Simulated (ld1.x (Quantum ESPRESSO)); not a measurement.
## Transferability test, RRKJ potential for Mn

* Element: manganese (Mn)
* Generator: ld1.x (Quantum ESPRESSO) 7.5
* Type: norm-conserving RRKJ (Kleinman–Bylander form)
* Functional: BP86
* Relativity: scalar-relativistic
* Frozen core: [Ne]
* Valence charge: 15
* Reference configuration: 3s2 3p6 3d5 4s1 4p0 (charge +1)
* Partial waves: 3s (bound): rc 0.85 bohr; 3p (bound): rc 1.20 bohr; 3d (bound): rc 1.10 bohr
* Local potential: all-electron potential smoothed inside 0.85 bohr (lloc = -1)
* Core correction: a·sin(br)/r model core, default radius (core density twice the valence density)
* rho0: 0.01

Occupied shells without a wave of their own: 4s. They enter only through the test configuration that unscreens the potential, and ld1.x also counts them in the model core charge.

Energies are relative to the spin-unpolarised reference configuration 3s2 3p6 3d5 4s1 4p0; without spin polarisation the order of configurations can differ from experiment.

ld1.x takes every shell without a wave as core, so the model core holds the 4s electrons as well and exchange and correlation see them twice. This cancels in the reference configuration, but the file is broken for other ones, and its errors say nothing about a proper core correction.

```
  valence configuration  charge  ΔE all-electron (eV)  error AE − PS (meV)
    3s2 3p6 3d5 4s2 4p0       0                -8.606                  -59
    3s2 3p6 3d5 4s0 4p0      +2                15.706                 -364
    3s2 3p6 3d4 4s0 4p0      +3                48.284                 -673
    3s2 3p6 3d4 4s2 4p0      +1                 4.723                  +93
    3s2 3p6 3d6 4s1 4p0       0                -8.939                  -60
3s2 3p6 3d5.5 4s1.5 4p0       0                -9.075                  -59
    3s2 3p6 3d4 4s2 4p1       0                -0.790                 -112
```

Run time: the calculation behind this took 1.6 s on one thread (processor not recorded).
